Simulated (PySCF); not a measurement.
## Steps of a relaxation of [Nd(MeCN)]2+

[Nd(MeCN)]2+ (singlet in the valence; each metal's 4f electrons, 4 of them, lie in its core potential, out of spins and levels). PySCF 2.14.0, RKS PBE0, Nd lcecp-0-SVP with ECP50, N def2-SVP, C def2-SVP, H def2-SVP; non-relativistic Hamiltonian with scalar-relativistic core potentials where named; density fitting; no spin-orbit coupling. Origin of the start: template. Columns: position (Å) and force (eV/Å). Energies are counted from the last step; some of the 7 steps are shown. Forces carry noise of the integration grid, about 0.01 to 0.03 eV/Å.

Run from Python with OMP_NUM_THREADS=2. Where DIIS fails, smearing, a level shift and second-order steps follow.
It took 11 s on 2 threads of AMD EPYC 9B45 (Zen 5), on a shared host, from the converged density of the start.

```xyz
7
step 0  E = 0.165 eV
Nd    0.0000    0.0000   -0.9123     0.00    0.00    1.02
N     0.0000    0.0000    1.8302     0.00    0.00   -1.06
C    -0.0001    0.0000    2.9902     0.00    0.00    0.69
C    -0.0001    0.0000    4.4502     0.00    0.00   -1.01
H    -1.0277    0.0000    4.8135    -0.38    0.00    0.12
H     0.5138   -0.8900    4.8135     0.19   -0.33    0.12
H     0.5138    0.8900    4.8135     0.19    0.33    0.12
```

```xyz
7
step 2  E = 0.010 eV
Nd    0.0000    0.0000   -0.6935     0.00    0.00    0.05
N     0.0000    0.0000    1.8094     0.00    0.00   -0.49
C    -0.0001    0.0000    2.9693     0.00    0.00    0.00
C    -0.0001    0.0000    4.3914     0.00    0.00    0.88
H    -1.0465    0.0000    4.7740     0.33    0.00   -0.15
H     0.5231   -0.9062    4.7740    -0.17    0.29   -0.15
H     0.5231    0.9062    4.7740    -0.17   -0.29   -0.15
```

```xyz
7
step 4  E = 0.000 eV
Nd    0.0000    0.0000   -0.6957     0.00    0.00    0.03
N     0.0000    0.0000    1.8045     0.00    0.00   -0.08
C    -0.0001    0.0000    2.9672     0.00    0.00    0.08
C    -0.0001    0.0000    4.4038     0.00    0.00   -0.06
H    -1.0387    0.0000    4.7729    -0.01    0.00    0.01
H     0.5192   -0.8995    4.7729     0.01   -0.01    0.01
H     0.5193    0.8995    4.7729     0.01    0.01    0.01
```

Task: Where does the relaxation end?

Result: It converges at step 6 in C3v:
```xyz
7
step 6  E = 0
Nd    0.0000    0.0000   -0.6921
N     0.0000    0.0000    1.8037
C    -0.0001    0.0000    2.9670
C    -0.0001    0.0000    4.4023
H    -1.0388    0.0000    4.7725
H     0.5193   -0.8996    4.7726
H     0.5193    0.8996    4.7726
```

Task: How did the contacts change?

Result: 
| contact | start (Å) | end (Å) |
| --- | --- | --- |
| Nd1–N2 (MeCN) | 2.743 | 2.496 |


An lcecp potential fixes the number of 4f electrons, so in runs with it no electron can move into or out of that shell; real Nd(II) is rare or takes another configuration.
